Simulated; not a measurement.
Reactions of Br$_{2}$ClGa (`[Cl][Ga]([Br])[Br]`).

Isolated molecules relaxed with PBE0-D4/def2-TZVP; ΔE leaves out vibrations. CCSD(T)/CBS is the MP2 limit (def2-TZVPP, def2-QZVPP) plus CCSD(T) − MP2 in def2-TZVPP, frozen cores. This one scheme is used for every species, atoms too. Open shells (•) are unrestricted, without spin–orbit coupling. Spin–orbit coupling would lower the free atoms: a little for Cl; clearly for Br, Ga. Bonds to Br, Ga, Mg are less sure, by a few kJ/mol each and by 10 to 20 or more in all where they break to atoms, as the def2 sets lack core-valence functions. Scalar relativity is left out up to krypton. Each species was taken in one conformer, which may not be the lowest.

| reaction | CCSD(T)/CBS(def2) (kJ/mol) |
| --- | --- |
| `[Cl][Ga]([Br])[Br]` + NH₃ → `[NH2][Ga]([Cl])[Br]` + HBr | ? |
| `[Cl][Ga]([Br])[Br]` + `O[SiH3]` → `[SiH3][O][Ga]([Br])[Br]` + HCl | 38 |
| `[Cl][Ga]([Br])[Br]` → 2 Br• + Cl• + Ga• | 1031 |
| `[Cl][Ga]([Br])[Br]` + HBr → `[Br][Ga]([Br])[Br]` + HCl | ? |
| `[Cl][Ga]([Br])[Br]` + H₂O → `[OH][Ga]([Br])[Br]` + HCl | 55 |
| `[Cl][Ga]([Br])[Br]` + `[NH2][Mg][O][SiH3]` → `[NH2][Ga]([Br])[Br]` + `[SiH3][O][Mg][Cl]` | -80 |
| `[Cl][Ga]([Br])[Br]` + `CNC` → `C[N](C)[Ga]([Br])[Br]` + HCl | 52 |
| `[Cl][Ga]([Br])[Br]` + H₂O → `[OH][Ga]([Cl])[Br]` + HBr | 68 |
| `[Cl][Ga]([Br])[Br]` + H–F → `[F][Ga]([Cl])[Br]` + HBr | ? |
| `[Cl][Ga]([Br])[Br]` + H₂ → `[Cl][GaH][Br]` + HBr | 98 |

(1) Fill in the missing values. (Estimate.)

Largest T1 diagnostic: 0.013, for Ga•.

## Answers

(1) Computed: `[Cl][Ga]([Br])[Br]` + NH₃ → `[NH2][Ga]([Cl])[Br]` + HBr: +74.3 kJ/mol; `[Cl][Ga]([Br])[Br]` + HBr → `[Br][Ga]([Br])[Br]` + HCl: -13.1 kJ/mol; `[Cl][Ga]([Br])[Br]` + H–F → `[F][Ga]([Cl])[Br]` + HBr: +51.8 kJ/mol.

Wall-clock times of runs on species here (2 to 12 atoms): CCSD(T)/def2-QZVPP single point (6 runs), 0.15 to 10 s each on 2 threads; PBE0-D4/def2-TZVP vibrational analysis (20 runs), 0.15 s to 3.1 min each on 2 to 4 threads, plus one NVIDIA H100 GPU for 3 of the runs. They ran on various AMD EPYC and Arm Neoverse processors (where recorded). Some hosts and some GPUs were shared, and the program was a development build.
